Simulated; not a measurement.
Reactions of `CCCCCCCCCCCC`.

Program: an electronic-structure code. Geometries: PBE0-D4/def2-TZVP. ΔE: electronic, gas phase. CCSD(T)/CBS adds triple-zeta CCSD(T) − MP2 to the extrapolated MP2 energy (def2 sets, frozen cores). This one scheme is used for every species, atoms too. DFT in def2-TZVPP. B3LYP here is the variant with VWN-RPA as its local correlation; programs differ in this. Open shells (•) are unrestricted, without spin–orbit coupling. Spin–orbit coupling would lower the free atoms: a little for C. Each species was taken in one conformer, which may not be the lowest.

```tsv
reaction	PBE-D4 (kJ/mol)	B3LYP-D4 (kJ/mol)	CCSD(T)/CBS(def2) (kJ/mol)
`CCCCCCCCCCCC` → `CCCCCCCCCCC` + `[CH2]` (triplet)	437	423	431
`CCCCCCCCCCCC` + H₂O → `CCCCCCCO` + `CCCCC`	37	35	47
`CCCCCCCCCCCC` + `C#CC` → `CC#CCCC` + `CCCCCCCCC`	-23	-21	-14
`CCCCCCCCCCCC` + `CCS` → `CCCSCC` + `CCCCCCCCC`	0	2	5
`CCCCCCCCCCCC` → 12 C• + 26 H•	15550	15298	15288
`CCCCCCCCCCCC` + H₂ → `CCCCCCCCCCC` + CH₄	-71	-76	-72
`CCCCCCCCCCCC` + H₂O → `CCCCO` + `CCCCCCCC`	34	32	44
`CCCCCCCCCCCC` + `CCCCCC` → `CCCCCCCCCCC` + `CCCCCCC`	-7	-7	-7
`CCCCCCCCCCCC` + `C#N` → `CCCCCCCCCC#N` + propane	-34	-33	-23
`CCCCCCCCCCCC` + HCl → `CCCCCCl` + `CCCCCCC`	3	2	9
```

Largest T1 diagnostic: 0.014, for `C#N`.

Wall-clock times of runs on species here: CCSD(T)/def2-TZVPP single point (22 runs), 0.1 s to 16 min each. They ran on 2 to 11 threads of various AMD EPYC, Arm Neoverse and Intel Xeon processors (where recorded), plus one NVIDIA H100 GPU for 12 of the runs. Some shared hosts and GPUs; development build.
